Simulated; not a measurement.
Values are calculated unless marked as measured or tabulated.
Md V, 97 electrons, occupied as [Rn] 5f11 (the NIST ground configuration). Level of theory: scalar-relativistic Kohn-Sham, LDA (Slater exchange, Perdew-Wang correlation), spin-unpolarised, spherical densities, point nucleus (a radial shooting solver on a logarithmic mesh with Libxc functionals).

Local quantities along the radius. ELF = 1/(1 + alpha^2) is the electron localisation function; alpha = (tau - tau_W)/tau_unif compares the Pauli kinetic energy density with that of the uniform gas; 4 pi r^2 rho is in e/bohr. tau is taken from the large components.

r (bohr)	ELF	alpha	4 pi r^2 rho
0.000678	1.000	0.01532	23.71
0.0009189	1.000	0.01812	33.98
0.001255	1.000	0.02229	48.26
0.001701	0.999	0.02851	66.25
0.002324	0.998	0.03896	88.59
0.00315	0.997	0.05695	112.4
0.004304	0.991	0.09286	134.8
0.005832	0.973	0.1682	148.8
0.007968	0.890	0.3507	149.8
0.0108	0.636	0.7573	139.1
0.01475	0.360	1.333	130.3
0.01999	0.393	1.242	144.2
0.02731	0.652	0.7313	182.4
0.03732	0.745	0.5852	204.4
0.05057	0.532	0.9376	180.2
0.06909	0.358	1.340	163.2
0.09364	0.628	0.7702	194.8
0.1279	0.635	0.7575	179.9
0.1734	0.322	1.451	130.4
0.2369	0.629	0.7673	148.5
0.321	0.647	0.7383	117.7
0.4385	0.295	1.546	59.15
0.5943	0.605	0.8078	53.34
0.8119	0.536	0.9298	37.91
1.1	0.457	1.091	21.40
1.503	0.546	0.9119	10.61
2.054	0.358	1.338	2.988
2.783	0.051	4.306	0.3627
3.803	0.001	37.03	0.01251
5.153	0.000	956.1	0.0001035

On this mesh the ELF has minima near r = 0.017, 0.069, 0.17, 0.44, 1.1 bohr, which separate the shells, and maxima near 0.037 (0.74), 0.11 (0.70), 0.28 (0.71), 0.70 (0.62), 1.5 (0.55).

The calculation behind this took 0.22 s of wall time on one thread (processor not recorded).
